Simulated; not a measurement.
Cost and result for the atomization energy of CH₆AlNO₂Si (12 atoms, 12 bonds).

```tsv
atom	x (Å)	y (Å)	z (Å)
N1	-0.044	0.008	-1.122
Si2	1.023	1.279	-0.345
C3	0.268	0.711	1.440
O4	0.544	1.100	2.534
Al5	-0.994	-0.663	0.535
O6	-0.361	-2.260	0.514
H7	0.467	-0.791	-1.488
H8	-0.635	0.354	-1.869
H9	2.410	1.028	-0.835
H10	0.526	2.564	-0.914
H11	-2.555	-0.355	0.475
H12	-0.648	-2.975	1.075
```

Total charge 0; spin multiplicity 1. The bonds changed during the relaxation, so this is another structure than the one it started from. The structure was optimised at the PBE0-D4/def2-TZVP level. It is one conformer, not always the lowest. Program: an electronic-structure code. All runs use 4 threads of an Arm Neoverse V2 on a shared host. Times are those of one run each, without the atoms' runs, and a repeat can differ threefold. Electronic energies, without spin–orbit coupling; frozen cores. CCSD(T)/CBS adds CCSD(T) − MP2 in def2-TZVPP to the MP2 limit, and its time is that of the two runs behind it. T1 = 0.016. B3LYP takes the VWN-RPA correlation (the form of Gaussian; ORCA's B3LYP/G).

CCSD(T)/CBS is a level of theory with its own doubt, some kJ/mol a heavy atom from the limit and from the frozen cores, so smaller differences don't rank the functionals.

| level | functions | wall time | atomization (kcal/mol) | difference from CCSD(T)/CBS | per bond |
| --- | --- | --- | --- | --- | --- |
| PBE-D4/def2-TZVPP (with forces) | 292 | 3.1 s | 1059.5 | 18.9 | 1.6 |
| PBE0-D4/def2-TZVPP | 292 | 3.9 s | 1030.9 | -9.7 | -0.8 |
| r2SCAN-D4/def2-TZVPP (with forces) | 292 | 6 s | 1040.5 | -0.1 | 0.0 |
| B3LYP-D4/def2-TZVPP (with forces) | 292 | 6 s | 1037.5 | -3.1 | -0.3 |
| B2PLYP/def2-TZVPP | 292 | 8.5 s | 1025.4 | -15.2 | -1.3 |
| ωB97X-V/def2-TZVPP | 292 | 10 s | 1042.4 | 1.8 | 0.1 |
| ωB97M-V/def2-TZVPP (with forces) | 292 | 16 s | 1042.1 | 1.5 | 0.1 |
| MP2/def2-QZVPP | 548 | 31 s | 1049.0 | 8.4 | 0.7 |
| CCSD(T)/def2-TZVPP | 292 | 4.7 min | 1006.8 | -33.8 | -2.8 |
| CCSD(T)/CBS(def2) | – | 5.2 min | 1040.6 | 0.0 | 0.0 |

From PBE to PBE0 (25 % exact exchange), in def2-TZVPP and without D4, the atomization energy moves by −27.6 kcal/mol: exact exchange takes away binding that semilocal exchange gives to molecules. In def2-TZVPP, CCSD(T) changes the Hartree–Fock value by +295.0 kcal/mol (the triples alone add +19.5 kcal/mol) and MP2 changes it by +316.9 kcal/mol; breaking electron pairs costs correlation energy, which Hartree–Fock lacks. The D4 term adds +11.2 kcal/mol with B3LYP and +5.9 kcal/mol with PBE0; it sums over pairs of atoms, weighted by their polarisabilities, and B3LYP, whose exchange is more repulsive, gets the larger term.
